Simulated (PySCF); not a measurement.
# C4H12GeO: core ionisation energies

Species: GeH2Me(OiPr), C4H12GeO.
Z-matrix (Å and degrees, PBE0-D3(BJ)/def2-SVP geometry), rows numbered from 1:
```
Ge
H   1  1.5460
H   1  1.5481  2  109.57
C   1  1.9369  2  111.57  3  -125.92
H   4  1.0993  1  109.77  2   -59.67
H   4  1.0991  1  109.94  2  -179.08
H   4  1.0998  1  110.68  2    60.37
O   1  1.7857  2  110.09  3   117.89
C   8  1.4112  1  122.06  2   -79.35
C   9  1.5172  8  107.37  1  -159.35
C   9  1.5214  8  111.14  1    77.52
H   9  1.1114  8  109.69  1   -42.06
H  10  1.1011  9  109.98  8   -62.10
H  10  1.1006  9  111.26  8   177.45
H  10  1.0996  9  110.13  8    56.82
H  11  1.1014  9  111.28  8   -61.35
H  11  1.1015  9  109.89  8    58.10
H  11  1.1009  9  111.28  8   178.44
```

Computed with delta-SCF UKS SCAN, pcX-2 on the ionised atom, pcseg-1 elsewhere, spin-free X2C (PySCF 2.14.0). Each binding energy is the total energy of the core-ionised species, with the hole localised on one atom, minus that of the ground state; both are solved self-consistently, so orbital relaxation is included.

**Question.** Give the core binding energies atom by atom.

**Answer.** 
| atom(s) | environment | level | binding energy (eV) | above the level's lowest (eV) | count |
| --- | --- | --- | --- | --- | --- |
| C10/C11 | carbon bonded to C and 3 H | C 1s | 290.30 | 0.00 | 2 |
| C4 | carbon bonded to Ge and 3 H | C 1s | 290.35 | +0.05 | 1 |
| C9 | carbon bonded to 2 C, O and H | C 1s | 291.80 | +1.50 | 1 |
| O8 | oxygen bonded to C and Ge | O 1s | 536.98 | 0.00 | 1 |

The listed C 1s values span 1.50 eV, from C10/C11 (bonded to C and 3 H) to C9 (bonded to O, 2 C and H). The widest gap between neighbouring values is 1.45 eV, between 290.35 and 291.80 eV.

**Question.** Which photon energy gives electrons from O 1s of O8 a kinetic energy of 50 eV, and what is their de Broglie wavelength?

**Answer.** hν = 536.98 + 50 = 586.98 eV, recoil neglected; λ = 12.264 Å/√(E/eV) = 1.73 Å.

Topologically equivalent atoms share the value of their first member; where this conformer doesn't relate them by symmetry, their own values could differ. No level of germanium is listed. Isolated species at its PBE0-D3(BJ)/def2-SVP geometry (one conformer only).

Timing: the PySCF run behind this (18 atoms in its input) took 96 s of wall time on one thread of AMD EPYC, with a peak memory of 0.75 GiB. The host was shared with other jobs.
